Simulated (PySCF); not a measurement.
# Static response to an electric field

Compound: C₄HF₃O.
Geometry (PBE0-D3(BJ)/def2-SVP, Å), atoms numbered from 1 in this order:
```xyz
9
C4HF3O angstrom
O      3.0669   -0.6205    0.5143
C      2.3316    0.1130   -0.0896
C      0.8806    0.0236   -0.0238
C     -0.3285   -0.0234    0.0143
C     -1.7984   -0.0927    0.0637
F     -2.2235   -1.2782   -0.3610
F     -2.2356    0.0883    1.3058
F     -2.3448    0.8436   -0.7077
H      2.7097    0.9292   -0.7498
```

Level: CAM-B3LYP/def2-SVPD (PySCF), static field, nuclei fixed, core orbitals frozen in the response. The polarisability tensor in these axes (au):

```
x   79.28 -1.64  1.47
y   -1.64 41.41 -3.39
z    1.47 -3.39 40.04
```

Question: Give the principal values, the mean and the anisotropy Δα = √{½[(α1 − α2)² + (α2 − α3)² + (α1 − α3)²]}.

Answer: Principal values 37.27, 44.05 and 79.42 au; mean 53.58 au = 7.94 Å³ = 8.83 × 10⁻⁴⁰ C²·m²/J; Δα = 39.20 au (73 % of the mean).

Question: What is the dipole moment, and where does it point?

Answer: (0.16, 1.54, -1.25) D, 1.99 D in size, pointing from the negative to the positive side. Measured along this direction, the outermost atoms are F6 and F7 at the negative end and H9 at the positive end.

Question: Rayleigh depolarisation ratio (linearly polarised light, static tensor)?

Answer: ρ = 3Δα²/(45ᾱ² + 4Δα²) = 4609.2/(129184 + 6145.6) = 0.0341.

Question: Find the Langevin capture rate constant for H3O+ (19.018 u) meeting this molecule (121.998 u), k = 2.342 × 10⁻⁹ cm³/s × √(α in Å³ / reduced mass in u).

Answer: The reduced mass is 16.45 u, so k = 1.63 × 10⁻⁹ cm³/s. The formula leaves out the permanent dipole, which adds to the capture rate.

Question: Refractivity n − 1 of an ideal gas of it at 298.15 K and 1 atm, from the electronic α?

Answer: N = p/kT = 2.4615 × 10¹⁹ cm⁻³, so n − 1 = 2π × N × 7.94 × 10⁻²⁴ cm³ = 1228 × 10⁻⁶ at long wavelengths.

Question: Estimate the molar refractivity from the static electronic polarisability.

Answer: Lorentz–Lorenz: R = (4π/3)N_A α = 2.5225 cm³/(mol·Å³) × 7.94 Å³ = 20.0 cm³/mol, in the limit of long wavelengths.

Question: In TDDFT the mean static polarisability is Σ f/ω² over all singlet excitations (ω in hartree). How much of it do the 10 lowest give? Their energies (eV) and oscillator strengths: 3.79, 0.0002; 5.00, 0.0000; 5.80, 0.1055; 6.69, 0.0001; 7.23, 0.0021; 8.38, 0.4415; 8.43, 0.2523; 8.81, 0.0018; 8.87, 0.0260; 8.91, 0.0426.

Answer: They add up to 10.30 au, 19.2 % of the 53.58 au; the largest single term is 4.65 au, from the state at 8.38 eV. Terms in order: 0.01, 0.00, 2.32, 0.00, 0.03, 4.65, 2.63, 0.02, 0.24, 0.40 au. Higher excitations give the rest. The strengths listed sum to 0.872.

Isolated species at its PBE0-D3(BJ)/def2-SVP geometry, gas phase.

Timing: the TDDFT CAM-B3LYP/def2-SVPD run behind this (9 atoms in its input) took 4.2 min on one thread of Arm Neoverse N1, with a peak memory of 0.95 GiB. The host was shared with other jobs.
